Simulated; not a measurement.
Results of a calculation; reference values are marked as such.
The dubnium ion Db4+, configuration [Rn] 5f14 6d1.

Level of theory: Dirac Kohn-Sham, PBE, spin-unpolarised, spherical densities, finite nucleus; open shells are shared between the two j in proportion to 2j + 1; Fermi nuclear charge, rms radius 5.96 fm (estimated from 0.836 A^(1/3) + 0.57 fm) (a radial shooting solver on a logarithmic mesh with Libxc functionals).

Energy parts (eV):
total: -1080733.46
kinetic: 1445443.04
electron-nucleus: -2899290.21
Hartree: 389876.84
exchange-correlation: -16763.13

Orbitals (lengths in bohr, moments of r in powers of bohr):
| orbital | occ. | eigenvalue (eV) | <r^4> | <1/r> | <r^2> |
|---|---|---|---|---|---|
| 1s1/2 | 2 | -161115.1 | 9.346e-08 | 159.1 | 0.0001759 |
| 2s1/2 | 2 | -31775.47 | 0.00001173 | 41.68 | 0.002528 |
| 2p1/2 | 2 | -30855.00 | 6.344e-06 | 41.91 | 0.001673 |
| 2p3/2 | 4 | -23283.50 | 0.00001576 | 26.61 | 0.002825 |
| 3s1/2 | 2 | -8377.102 | 0.0004183 | 14.85 | 0.01652 |
| 3p1/2 | 2 | -7938.557 | 0.0003433 | 14.82 | 0.01457 |
| 3p3/2 | 4 | -6135.181 | 0.0006625 | 10.75 | 0.02056 |
| 3d3/2 | 4 | -5447.618 | 0.0004048 | 10.65 | 0.01516 |
| 3d5/2 | 6 | -5115.696 | 0.0004822 | 9.961 | 0.01671 |
| 4s1/2 | 2 | -2324.933 | 0.007998 | 6.357 | 0.07477 |
| 4p1/2 | 2 | -2115.933 | 0.007837 | 6.262 | 0.07317 |
| 4p3/2 | 4 | -1615.815 | 0.01391 | 4.873 | 0.09801 |
| 4d3/2 | 4 | -1288.185 | 0.01356 | 4.703 | 0.09430 |
| 4d5/2 | 6 | -1202.277 | 0.01568 | 4.459 | 0.1016 |
| 4f5/2 | 6 | -770.7978 | 0.01373 | 4.233 | 0.08959 |
| 4f7/2 | 8 | -746.2654 | 0.01470 | 4.142 | 0.09289 |
| 5s1/2 | 2 | -586.7555 | 0.1240 | 2.910 | 0.2983 |
| 5p1/2 | 2 | -497.3162 | 0.1396 | 2.802 | 0.3140 |
| 5p3/2 | 4 | -362.2028 | 0.2509 | 2.263 | 0.4205 |
| 5d3/2 | 4 | -231.6431 | 0.3635 | 2.048 | 0.4943 |
| 5d5/2 | 6 | -211.9568 | 0.4286 | 1.947 | 0.5360 |
| 6s1/2 | 2 | -122.6859 | 2.679 | 1.233 | 1.373 |
| 6p1/2 | 2 | -94.0697 | 3.912 | 1.115 | 1.639 |
| 6p3/2 | 4 | -70.6972 | 8.067 | 0.8926 | 2.351 |
| 5f5/2 | 6 | -64.5382 | 1.572 | 1.491 | 0.9224 |
| 5f7/2 | 8 | -61.1797 | 1.776 | 1.449 | 0.9762 |
| 6d3/2 | 0.4 | -39.1404 | 26.29 | 0.6623 | 4.127 |
| 6d5/2 | 0.6 | -37.2556 | 31.34 | 0.6290 | 4.519 |

The highest occupied level is 6d5/2 at -37.256 eV. The density falls to 0.001 e/bohr^3 at r = 3.28 bohr. The electron density at the nucleus is 1.878e+07 e/bohr^3.

The run behind this took 0.23 s of wall time on one thread (processor not recorded).
